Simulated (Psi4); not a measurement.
Someone meant to run SCAN/pcseg-1 run with Psi4 on FGe, charge +1, singlet, geometry from GFN2-xTB (a state made from the parent by changing its charge).

Input for Psi4:
```
memory 2 GB

molecule mol {
1 1
  F    -0.000000   -0.000000   -1.329701
  Ge    0.000000    0.000000    0.373978
}

set basis pcseg-1
set reference rks
set scf_type dff

energy('scan')
print_variables()
```

The log (banner, timings and long lists left out):

```
Traceback (most recent call last):
  File "psi4", line 375, in <module>
  File "<string>", line 23, in <module>

RuntimeError:
Fatal Error: DFF is not a valid choice
The most recent 5 function calls were:

psi::PsiException::PsiException(std::__cxx11::basic_string<char, std::char_traits<char>, std::allocator<char> >, char const*, int)
psi::Data::assign(std::__cxx11::basic_string<char, std::char_traits<char>, std::allocator<char> >)
psi::Options::set_global_str(std::__cxx11::basic_string<char, std::char_traits<char>, std::allocator<char> > const&, std::__cxx11::basic_string<char, std::char_traits<char>, std::allocator<char> > const&)

Printing out the relevant lines from the Psithon --> Python processed input file:
      Ge    0.000000    0.000000    0.373978
    ""","mol")
    core.IO.set_default_namespace("mol")
    core.set_global_option("BASIS", "pcseg-1")
    core.set_global_option("REFERENCE", "rks")
--> core.set_global_option("SCF_TYPE", "dff")
    energy('scan')
    print_variables()

!----------------------------------------------------------------------------------!
!                                                                                  !
! Fatal Error: DFF is not a valid choice                                           !
! The most recent 5 function calls were:                                           !
! psi::PsiException::PsiException(std::__cxx11::basic_string<char,                 !
!     std::char_traits<char>, std::allocator<char> >, char const*, int)            !
! psi::Data::assign(std::__cxx11::basic_string<char, std::char_traits<char>,       !
!     std::allocator<char> >)                                                      !
! psi::Options::set_global_str(std::__cxx11::basic_string<char,                    !
!     std::char_traits<char>, std::allocator<char> > const&,                       !
!     std::__cxx11::basic_string<char, std::char_traits<char>,                     !
!     std::allocator<char> > const&)                                               !
!                                                                                  !
!----------------------------------------------------------------------------------!
```

Why isn't this the intended calculation, and what should change?

scf_type has a value that isn't offered. The program stops before any SCF cycle: `Fatal Error: DFF is not a valid choice`. Mend: df, pk, direct or cd, or the default.
```diff
 set reference rks
-set scf_type dff
```
The mended run converges to -2176.50270 Eh.
